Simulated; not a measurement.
`C[O][Al]([OH])[Br]` + `O[SiH3]` → `C[O][Al]([OH])[O][SiH3]` + HBr  (ligand exchange at the Al–Br bond)

Calculated with an electronic-structure code (gas phase, PBE0-D4/def2-TZVP geometries, no zero-point term in ΔE). CCSD(T)/CBS is the MP2 limit (def2-TZVPP, def2-QZVPP) plus CCSD(T) − MP2 in def2-TZVPP, frozen cores. DFT in def2-TZVPP. For Br outer-core shells are correlated without core-valence functions, which leaves a few kJ/mol of doubt a bond. Scalar relativity is left out up to krypton. One conformer a species, not always the lowest.

```csv
level,ΔE (eV)
r2SCANh-D4,0.07
r2SCAN0-D4,0.07
ωB97X-V,0.05
B2PLYP,0.01
PBE-QIDH,0.10
PBE,0.13
r2SCANh,0.08
r2SCAN0,0.08
```

Q: What does CCSD(T)/CBS give? (Best estimate.)

A: the program gave: +0.05 eV. The listed levels differ from it by 0.02, 0.02, 0.00, -0.04, 0.05, 0.08, 0.03, 0.03 eV.

Largest T1 diagnostic among the species: 0.012.

Leaving LDA and LC-ωPBE aside and taking each functional with its dispersion term where it has one, the values, not all of them listed here, spread over 0.16 eV, from CAM-B3LYP-D4 to HSE06-D4. LDA lies −0.04 eV from PBE without D4. At CCSD(T), def2-SVP lies −0.14 eV from the extrapolated value and def2-TZVPP −0.04 eV.

CCSD(T)/CBS has its own doubt, a few kJ/mol and more with outer-core shells, so smaller differences from it don't rank the levels.

Wall times of runs on species here: PBE0-D4/def2-TZVP vibrational analysis (4 runs), 3.5 s to 1.9 min each. They ran on 2 to 4 threads of AMD EPYC 7R13 or Intel Xeon at 2.6 GHz (where recorded), plus one NVIDIA H100 GPU for one of the runs. Some shared hosts and GPUs; development build.
